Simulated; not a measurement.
Cd XLIV, 5 electrons, occupied as [He] 2s1.5 2p1 3p0.5 (fractional occupations, a model configuration). Calculated with a radial shooting solver on a logarithmic mesh with Libxc functionals: Dirac Kohn-Sham, PBE, spin-unpolarised, spherical densities, point nucleus; open shells fill j = l - 1/2 first.

Normalised radial functions P(r) = r R(r) (large component), r in bohr:

| r | 2p1/2 | 3p1/2 | 3p3/2 |
|---|---|---|---|
| 0.001046 | 0.0123 | 0.0071 | 0.0021 |
| 0.00116 | 0.0140 | 0.0081 | 0.0026 |
| 0.001298 | 0.0162 | 0.0094 | 0.0033 |
| 0.00144 | 0.0185 | 0.0107 | 0.0040 |
| 0.001611 | 0.0215 | 0.0125 | 0.0049 |
| 0.001787 | 0.0248 | 0.0144 | 0.0060 |
| 0.001983 | 0.0287 | 0.0166 | 0.0074 |
| 0.002218 | 0.0335 | 0.0194 | 0.0091 |
| 0.002461 | 0.0389 | 0.0225 | 0.0112 |
| 0.002753 | 0.0457 | 0.0265 | 0.0138 |
| 0.003055 | 0.0532 | 0.0308 | 0.0168 |
| 0.003389 | 0.0621 | 0.0360 | 0.0205 |
| 0.003791 | 0.0735 | 0.0425 | 0.0253 |
| 0.004207 | 0.0860 | 0.0498 | 0.0307 |
| 0.004705 | 0.1020 | 0.0590 | 0.0378 |
| 0.005221 | 0.1196 | 0.0692 | 0.0459 |
| 0.005793 | 0.1404 | 0.0813 | 0.0555 |
| 0.006479 | 0.1670 | 0.0966 | 0.0681 |
| 0.00719 | 0.1962 | 0.1134 | 0.0821 |
| 0.008042 | 0.2333 | 0.1348 | 0.1003 |
| 0.008923 | 0.2740 | 0.1582 | 0.1204 |
| 0.009901 | 0.3215 | 0.1855 | 0.1443 |
| 0.01107 | 0.3815 | 0.2199 | 0.1748 |
| 0.01229 | 0.4465 | 0.2571 | 0.2082 |
| 0.01374 | 0.5278 | 0.3034 | 0.2504 |
| 0.01525 | 0.6151 | 0.3529 | 0.2960 |
| 0.01692 | 0.7147 | 0.4091 | 0.3485 |
| 0.01893 | 0.8370 | 0.4777 | 0.4133 |
| 0.021 | 0.9653 | 0.5489 | 0.4816 |
| 0.02349 | 1.1198 | 0.6338 | 0.5638 |
| 0.02607 | 1.2785 | 0.7196 | 0.6481 |
| 0.02892 | 1.4512 | 0.8111 | 0.7393 |
| 0.03235 | 1.6508 | 0.9139 | 0.8435 |
| 0.0359 | 1.8462 | 1.0107 | 0.9433 |
| 0.03983 | 2.0473 | 1.1047 | 1.0427 |
| 0.04455 | 2.2642 | 1.1975 | 1.1441 |
| 0.04943 | 2.4586 | 1.2691 | 1.2266 |
| 0.05529 | 2.6510 | 1.3218 | 1.2943 |
| 0.06135 | 2.8039 | 1.3389 | 1.3286 |
| 0.06808 | 2.9218 | 1.3159 | 1.3254 |
| 0.07614 | 2.9981 | 1.2355 | 1.2690 |
| 0.08449 | 3.0122 | 1.1005 | 1.1576 |
| 0.0945 | 2.9579 | 0.8829 | 0.9653 |
| 0.1049 | 2.8392 | 0.6116 | 0.7159 |
| 0.1164 | 2.6559 | 0.2771 | 0.3997 |
| 0.1301 | 2.3936 | -0.1415 | -0.0055 |
| 0.1444 | 2.1025 | -0.5649 | -0.4242 |
| 0.1615 | 1.7571 | -1.0276 | -0.8917 |
| 0.1792 | 1.4277 | -1.4295 | -1.3077 |
| 0.1989 | 1.1101 | -1.7692 | -1.6700 |
| 0.2224 | 0.8016 | -2.0283 | -1.9609 |
| 0.2468 | 0.5599 | -2.1440 | -2.1095 |
| 0.2761 | 0.3554 | -2.1218 | -2.1221 |
| 0.3063 | 0.2173 | -1.9722 | -2.0000 |
| 0.3399 | 0.1232 | -1.7230 | -1.7703 |
| 0.3802 | 0.0609 | -1.3856 | -1.4434 |
| 0.4218 | 0.0288 | -1.0533 | -1.1115 |
| 0.4718 | 0.0114 | -0.7211 | -0.7717 |
| 0.5236 | 0.0043 | -0.4660 | -0.5055 |
| 0.5809 | 0.0014 | -0.2755 | -0.3030 |
| 0.6498 | 0.0004 | -0.1401 | -0.1566 |
| 0.721 | 0.0001 | -0.0669 | -0.0759 |
| 0.8064 | 0.0000 | -0.0264 | -0.0305 |
| 0.8948 | 0.0000 | -0.0097 | -0.0114 |

2p1/2: eigenvalue -7048.0 eV, 0 radial nodes, <r> = 0.104 bohr, 90 % of the charge inside 0.168 bohr. 3p1/2: eigenvalue -3026.7 eV, 1 radial node at r = 0.125 bohr, <r> = 0.269 bohr, 90 % of the charge inside 0.398 bohr. 3p3/2 (empty): eigenvalue -2962.7 eV, 1 radial node at r = 0.130 bohr, <r> = 0.276 bohr, 90 % of the charge inside 0.407 bohr.

Cost: the calculation behind this took 0.07 s on one thread (processor not recorded).
